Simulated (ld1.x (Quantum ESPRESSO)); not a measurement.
# Pseudopotential generation for bismuth (Bi): ultrasoft, PW91, non-relativistic.

The input file (ld1.x (Quantum ESPRESSO) 7.5):

```
&input
   title='Bi', zed=83., rel=0, dft='PW91', iswitch=3,
   config='[Xe] 4f14 5d10 6s2 6p3 6d-2',
   nld=3, rlderiv=2.90, eminld=-3.0, emaxld=5.0, deld=0.02
 /
 &inputp
   pseudotype=3, tm=.true., lloc=-2, rcloc=2.15,
   nlcc=.true., new_core_ps=.true., rcore=1.45,
   which_augfun='PSQ', rmatch_augfun=1.40,
   file_pseudopw='Bi.UPF', file_wfcaegen='ae.wfc', file_wfcncgen='nc.wfc', file_beta='beta', file_chi='chi', file_wfcusgen='us.wfc'
 /
6
6S  1  0   2.00   0.00  1.70  2.00  0.0
6S  1  0   0.00   1.35  1.70  2.00  0.0
6P  2  1   3.00   0.00  2.10  2.65  0.0
6P  2  1   0.00   1.45  2.10  2.65  0.0
6D  3  2  -2.00  -0.15  1.60  2.05  0.0
6D  3  2  -2.00   1.80  1.60  2.05  0.0
 &test
   configts(1)='6s2 6p3'
 /
```

Command:

```bash
ld1.x < Bi.in > Bi.out
```

Output (shortened: banner, matrices, multipoles, cross overlaps and the repeated all-electron block are left out):

```
[... start of the log left out ...]
     s(4F/4F) =  1.000000  <r> =   0.4318  <r2> =    0.2216  r(max) =   0.3391
     s(5D/5D) =  1.000000  <r> =   1.2127  <r2> =    1.6969  r(max) =   1.0316
     s(6S/6S) =  1.000000  <r> =   2.4582  <r2> =    6.8384  r(max) =   2.1036
     s(6P/6P) =  1.000000  <r> =   3.1079  <r2> =   11.1591  r(max) =   2.5374

     ------------------------ End of All-electron run ------------------------

     --------------------- Generating US pseudopotential ---------------------

      Generating local potential from pseudized AE potential:
      Matching radius rcloc =   2.1500
      Enforcing V''(0)=0 (lloc=-2)

      Local pseudo, rcloc= 2.130 Estimated cut-off energy=     7.16 Ry

      Computing core charge for nlcc:

       r > 1.46 : true rho core
      Core charge pseudized with two Bessel functions
      Integrated core pseudo-charge :  25.56
      Wfc-us  6S rcutus= 1.976  Estimated cut-off energy=    11.00 Ry
      Wfc-us  6S rcutus= 1.976  Estimated cut-off energy=    14.04 Ry
      Wfc-us  6P rcutus= 2.668  Estimated cut-off energy=    10.63 Ry
      Wfc-us  6P rcutus= 2.668  Estimated cut-off energy=    15.54 Ry
      Wfc-us  6D rcutus= 2.026  Estimated cut-off energy=    51.56 Ry
      Wfc-us  6D rcutus= 2.026  Estimated cut-off energy=    24.90 Ry

     Q pseudized with Bessel functions
     Expected ecutrho=     255.5807 due to l1=  2   l2=  2

 %%%%%%%%%%%%%%%%%%%%%%%%%%%%%%%%%%%%%%%%%%%%%%%%%%%%%%%%%%%%%%%%%%%%%%%%%%%%%%
     Error in routine chargeps (1):
     negative rho
 %%%%%%%%%%%%%%%%%%%%%%%%%%%%%%%%%%%%%%%%%%%%%%%%%%%%%%%%%%%%%%%%%%%%%%%%%%%%%%

     stopping ...
```

The run stopped because the spherical valence density built from the smooth waves and the augmentation charge turned negative at some radius.

The run took about 0.1 s on one core of a shared server CPU.
